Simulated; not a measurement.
Reactions of CH$_{5}$GaN$_{2}$ (`N=[CH][GaH][NH2]`).

Computed with an electronic-structure code on PBE0-D4/def2-TZVP structures; ΔE is electronic, products minus reactants. CBS: MP2 limit from def2 TZ/QZ plus the TZ coupled-cluster correction, frozen cores. This one scheme is used for every species. DFT in def2-TZVPP. B3LYP here is the variant with VWN-RPA as its local correlation; programs differ in this. For Ga, Se outer-core shells are correlated without core-valence functions, which leaves a few kJ/mol of doubt a bond. Scalar relativity is left out up to krypton. One conformer a species, not always the lowest.

```csv
reaction,PBE0-D4 (kJ/mol),B3LYP-D4 (kJ/mol),PBE-D4 (kJ/mol),B2PLYP (kJ/mol)
`N=[CH][GaH][NH2]` + `O[SiH3]` → `[NH2][GaH][O][SiH3]` + `C=N`,-90,-96,-84,-99
`N=[CH][GaH][NH2]` + `O[SiH2]O` → `[NH2][GaH][O][SiH2]O` + `C=N`,-93,-100,-88,-100
`N=[CH][GaH][NH2]` + `CC[SeH]` → `CC[Se]C=N` + `[NH2][GaH2]`,-11,-9,-18,-7
`N=[CH][GaH][NH2]` + `CC(O)F` → `CC(F)[O][GaH][NH2]` + `C=N`,-74,-81,-71,-82
```

(1) Give the CCSD(T)/CBS values in the same order. (Best estimate.)

Largest T1 diagnostic: 0.014, for `[NH2][GaH2]`.

Answers

(1) The calculation gave: -95, -97, -1, -79 kJ/mol.

Wall times of runs on species here: PBE0-D4/def2-TZVP vibrational analysis (9 runs), 11 s to 3.9 min each. They ran on 2 to 4 threads of various AMD EPYC, Arm Neoverse and Intel Xeon processors (where recorded), plus one NVIDIA H100 GPU for 2 of the runs. Some shared hosts and GPUs; development build.
